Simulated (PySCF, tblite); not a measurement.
Species: C6H8ClFO.
Geometry (GFN2-xTB, Å), atoms numbered from 1 in this order:
```
atom  x, y, z in Å
F1    -2.250   -1.059   -1.493
C2    -1.515   -0.907   -0.333
C3    -0.051   -0.935   -0.650
C4     0.807   -0.137   -0.025
C5     2.263   -0.115   -0.344
Cl6    2.658    1.387   -1.251
C7     0.334    0.851    1.009
O8    -1.000    0.655    1.417
C9    -1.869    0.425    0.338
H10   -1.790   -1.754    0.313
H11    0.259   -1.628   -1.418
H12    2.879   -0.095    0.555
H13    2.546   -0.950   -0.983
H14    0.936    0.773    1.919
H15    0.461    1.867    0.599
H16   -1.796    1.228   -0.410
H17   -2.880    0.405    0.748
```

Computed with PBE0/pcSseg-1 in PySCF (dipole) on a GFN2-xTB geometry, gas phase.

Masses are those of the commonest isotopes; rigid-rotor values at the optimised geometry. The values belong to one conformer with, in the numbering `[F:1][C@H:2]1[CH:3]=[C:4]([CH2:5][Cl:6])[CH2:7][O:8][CH2:9]1`, C3–C4–C5–Cl6 107°, F1–C2–C3–C4 141°, C3–C4–C7–O8 12°, C4–C7–O8–C9 -45°, C7–O8–C9–C2 66°.

Question: Give the principal moments of inertia and the rotational constants in MHz.

Answer: Ia = 210.58, Ib = 640.45, Ic = 748.20 u·Å²; 505379 MHz·u·Å²/I gives A = 2400, B = 789.1, C = 675.5 MHz.

Question: Classify the top.

Answer: An asymmetric top: κ = (2 × 789.1 − 2400 − 675.5)/(2400 − 675.5) = -0.87.

Question: Is it planar, by Δ = Ic − Ia − Ib?

Answer: Not planar: Δ = Ic − Ia − Ib = -102.83 u·Å². For a rigid frame Δ = −2 Σ m c², so Σ m c² = 51.41 u·Å² lies off the ab plane: 11.42 from hydrogen and 40.00 from heavier atoms. The atom farthest from that plane is 1.59 Å away.

Question: Which types of transition are allowed, and where do some lines up to J = 2 fall?

Answer: The dipole components are |μa| = 0.23 D, |μb| = 0.41 D, |μc| = 1.85 D. The squared components, which scale the intensities, stand as 0.02 : 0.05 : 1.00 (a : b : c). Some lines, for components of 0.1 D or more:

| type | branch | J(Ka,Kc) | MHz | lower level (cm⁻¹) |
| --- | --- | --- | --- | --- |
| a | Q | 2(1,1) ← 2(1,2) | 341 | 0.196 |
| b | R | 2(0,2) ← 1(1,1) | 1312 | 0.103 |
| a | R | 1(0,1) ← 0(0,0) | 1465 | 0.000 |
| c | Q | 2(1,2) ← 2(0,2) | 1503 | 0.146 |
| c | Q | 1(1,1) ← 1(0,1) | 1611 | 0.049 |
| b | Q | 1(1,0) ← 1(0,1) | 1724 | 0.049 |
| b | Q | 2(1,1) ← 2(0,2) | 1844 | 0.146 |
| a | R | 2(1,2) ← 1(1,1) | 2815 | 0.103 |
| a | R | 2(0,2) ← 1(0,1) | 2923 | 0.049 |
| a | R | 2(1,1) ← 1(1,0) | 3043 | 0.106 |
| b | R | 1(1,1) ← 0(0,0) | 3075 | 0.000 |
| c | R | 1(1,0) ← 0(0,0) | 3189 | 0.000 |
| b | R | 2(1,2) ← 1(0,1) | 4426 | 0.049 |
| c | R | 2(1,1) ← 1(0,1) | 4767 | 0.049 |
| c | Q | 2(2,1) ← 2(1,1) | 4833 | 0.208 |
| b | Q | 2(2,0) ← 2(1,1) | 4838 | 0.208 |
| b | Q | 2(2,1) ← 2(1,2) | 5173 | 0.196 |
| b | R | 2(2,1) ← 1(1,0) | 7875 | 0.106 |
| c | R | 2(2,0) ← 1(1,0) | 7881 | 0.106 |
| c | R | 2(2,1) ← 1(1,1) | 7989 | 0.103 |
| b | R | 2(2,0) ← 1(1,1) | 7995 | 0.103 |

Question: Estimate the classical rotational partition function at 10 K, 50 K and 500 K.

Answer: Point group C1, symmetry number σ = 1; q = (√π/σ)·√((kT/h)³/(ABC)), k/h = 20836.6 MHz/K: 4710 at 10 K, 52700 at 50 K, 1670000 at 500 K.

Its GFN2-xTB frequencies are all real (lowest 40 cm⁻¹). Zero-point vibration and centrifugal distortion are left out. Quadrupole hyperfine structure (35Cl) is left out.

On one thread, Arm Neoverse V2 (aarch64), on a shared host, this took 38 s of wall time and 0.88 GiB of memory at its peak. This is the PBE0/pcSseg-1 job that gave the dipole, with the shieldings it also computed.
